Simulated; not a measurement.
`C[O][SnH]([SH])[Cl]` + `COC(C)(O)F` → `C[O][SnH]([Cl])[O]C` + `CC(O)(F)S`  (formal exchange of groups at the Sn–S bond)

Calculated with an electronic-structure code (gas phase, PBE0-D4/def2-TZVP geometries, no zero-point term in ΔE). CCSD(T)/CBS adds triple-zeta CCSD(T) − MP2 to the extrapolated MP2 energy (def2 sets, frozen cores). Functionals use def2-TZVPP. Elements past krypton have def2 core potentials. For Sn outer-core shells are correlated without core-valence functions, which leaves a few kJ/mol of doubt a bond. One conformer a species, not always the lowest.

```json
{"level": "PBE0-D4", "ΔE (kcal/mol)": "18.4"}
{"level": "PBE", "ΔE (kcal/mol)": "16.0"}
{"level": "r2SCAN", "ΔE (kcal/mol)": "17.3"}
{"level": "PBE0", "ΔE (kcal/mol)": "18.3"}
{"level": "HF/def2-QZVPP", "ΔE (kcal/mol)": "19.6"}
{"level": "MP2/def2-QZVPP", "ΔE (kcal/mol)": "15.8"}
{"level": "SCS-MP2/def2-QZVPP", "ΔE (kcal/mol)": "15.2"}
{"level": "CCSD/CBS(def2)", "ΔE (kcal/mol)": "16.5"}
```

**Question.** What does CCSD(T)/CBS give? (Best estimate.)

**Answer.** The calculation gave: +15.9 kcal/mol. The listed levels differ from it by 2.5, 0.1, 1.4, 2.4, 3.7, -0.1, -0.7, 0.6 kcal/mol.

Largest T1 diagnostic among the species: 0.013.

In def2-TZVPP, CCSD(T) changes the Hartree–Fock value by −3.0 kcal/mol (the triples alone add −0.6 kcal/mol) and MP2 changes it by −3.5 kcal/mol. From PBE to PBE0 (25 % exact exchange), in def2-TZVPP and without D4, ΔE moves by +2.3 kcal/mol.

CCSD(T)/CBS has its own doubt, a few kJ/mol and more with outer-core shells, so smaller differences from it don't rank the levels.

Wall times of runs on species here (10 to 13 atoms): PBE0-D4/def2-TZVPP single point (4 runs), 1.6 to 4.2 s each on 2 to 4 threads, plus one NVIDIA H100 GPU for 2 of the runs; PBE0-D4/def2-TZVP vibrational analysis, 2.4 min on 4 threads. They ran on AMD EPYC 7R13 or Arm Neoverse V2 (where recorded). Some hosts and some GPUs were shared, and the program was a development build.
